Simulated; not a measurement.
Problem. The plutonium ion Pu49+, configuration [Kr] 4d9 (the NIST ground configuration). All-electron calculation, Dirac Kohn-Sham, PBE, spin-unpolarised, spherical densities, point nucleus; open shells are shared between the two j in proportion to 2j + 1. Program: a radial shooting solver on a logarithmic mesh with Libxc functionals.

Spin-orbit splittings of the eigenvalues, e(l+1/2) - e(l-1/2), with zeta = 2 splitting/(2l+1) and mean radii in bohr:

| shell | occ. | splitting (eV) | zeta (eV) | <r> j=l-1/2 | <r> j=l+1/2 |
|---|---|---|---|---|---|
| 2p | 6 | 4265 | 2843 | 0.04412 | 0.05463 |
| 3p | 6 | 1006 | 670.9 | 0.1327 | 0.1508 |
| 3d | 10 | 202.1 | 80.82 | 0.1299 | 0.1352 |
| 4p | 6 | 316.9 | 211.3 | 0.2857 | 0.3140 |
| 4d | 9 | ? | ? | 0.3020 | 0.3097 |

Estimate the 4d splitting.

Solution. 63.04 eV (zeta = 25.22 eV).

Timing: the calculation behind this needed 0.14 s of wall time on one thread (processor not recorded).
